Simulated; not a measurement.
OsCpCl(PF3)2 (C₅H₅ClF₆OsP₂) was relaxed with PBE-D4 (def2-SVP) in these states: charge +1 doublet, neutral singlet, neutral triplet. The geometries follow in no particular order.

In the def2 sets Os takes a core potential; there is no spin–orbit coupling.

A:

```xyz
20

Os   -0.368    0.237   -0.283
C    -0.002   -0.110    1.977
C     0.917   -0.836    1.127
C     0.129   -1.870    0.490
C    -1.189   -1.903    1.121
C    -1.271   -0.829    2.007
H     0.270    0.729    2.630
H     2.005   -0.715    1.080
H     0.518   -2.635   -0.195
H    -2.006   -2.577    0.837
H    -2.163   -0.507    2.558
Cl   -2.673    0.387   -0.967
P     0.461   -0.039   -2.308
F     0.147   -1.450   -3.015
F     2.060   -0.067   -2.483
F     0.141    0.930   -3.547
P     0.503    2.271   -0.293
F    -0.424    3.583   -0.178
F     1.450    2.777   -1.492
F     1.494    2.624    0.932
```

B:

```xyz
20

Os    0.456    0.217    0.098
C    -0.265    0.896   -1.953
C    -1.271    0.044   -1.356
C    -0.702   -1.256   -1.178
C     0.660   -1.224   -1.665
C     0.927    0.111   -2.126
H    -0.395    1.950   -2.233
H    -2.303    0.334   -1.119
H    -1.223   -2.133   -0.770
H     1.362   -2.068   -1.685
H     1.882    0.472   -2.532
Cl    2.530    1.133    0.603
P     0.572   -1.197    1.847
F     1.714   -2.293    1.757
F    -0.692   -2.129    2.081
F     0.805   -0.641    3.311
P    -0.702    1.605    1.432
F     0.047    2.660    2.341
F    -1.693    0.964    2.496
F    -1.709    2.554    0.649
```

C:

```xyz
20

Os   -0.136    0.233   -0.280
C     2.097   -0.111   -0.509
C     1.547   -0.918    0.569
C     1.034   -0.026    1.575
C     1.265    1.337    1.124
C     1.903    1.263   -0.155
H     2.574   -0.485   -1.422
H     1.573   -2.012    0.630
H     0.594   -0.325    2.534
H     0.999    2.255    1.661
H     2.133    2.121   -0.799
Cl   -0.776    1.848   -1.972
P    -2.085    0.570    0.688
F    -2.406    2.020    1.299
F    -2.417   -0.275    2.018
F    -3.468    0.327   -0.083
P    -0.932   -1.461   -1.433
F    -1.717   -1.328   -2.823
F    -1.951   -2.489   -0.727
F     0.170   -2.543   -1.896
```

Question: Judge from the bond lengths which geometry belongs to which state (an estimate).

Answer: A is the neutral triplet (Os1–C5 2.687 Å, Os1–C6 2.682 Å, Os1–Cl12 2.410 Å); B is the charge +1 doublet (Os1–C5 2.286 Å, Os1–C6 2.276 Å, Os1–Cl12 2.323 Å); C is the neutral singlet (Os1–C5 2.270 Å, Os1–C6 2.288 Å, Os1–Cl12 2.425 Å).

Timing: 3 timed runs behind this (PBE-D4/def2-SVP relaxation; inputs of 20 atoms) needed 72 s to 6.9 min of wall time each, on 6 threads of Intel Xeon at 2.5 GHz. Launch command: `dft run in.yaml --threads 6 --pin off --events-out ev --progress --plain --max-ram 7833MiB`. The hosts were shared, so the times are rough. The program was a development build.
